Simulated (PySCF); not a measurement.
Delta-SCF ions had no search for a lower state. Excitations are Tamm–Dancoff values on a coarser integration grid. The basis has no diffuse functions, so Rydberg states are missing or too high.

# CH4B2, SMILES `B(C)=B` (charge 0, multiplicity 1)

The numbers are results of TPSSh-D3(BJ)/def2-TZVP // B3LYP-D3(BJ)/def2-TZVP (PySCF), not measurements.

```json
{
  "HOMO": "-4.68 eV",
  "dipole_moment": "1.34 D",
  "HOMO–LUMO gap": "0.79 eV",
  "LUMO": "-3.89 eV",
  "S1 excitation (TDA)": "4.57 eV",
  "S1 oscillator strength": "0.011",
  "brightest of the four lowest singlets (TDA)": "6.08 eV",
  "T1 excitation (TDA)": "3.57 eV",
  "S1–T1 gap (TDA)": "1.01 eV",
  "vertical ionisation energy (Delta-SCF)": "7.35 eV",
  "total_energy": "-90.1134 Ha",
  "cost": "very roughly 3 core-minutes"
}
```

Bonded distances (Å): B1–B2 1.521, B1–H4 1.171, B2–C3 1.520, C3–H5 1.104, C3–H6 1.093, C3–H7 1.093. Bond angles (°): B2–B1–H4 179.9, B1–B2–C3 176.9, B2–C3–H5 103.7, B2–C3–H6 115.1, B2–C3–H7 115.1, H5–C3–H6 105.9, H5–C3–H7 105.9, H6–C3–H7 110.0.
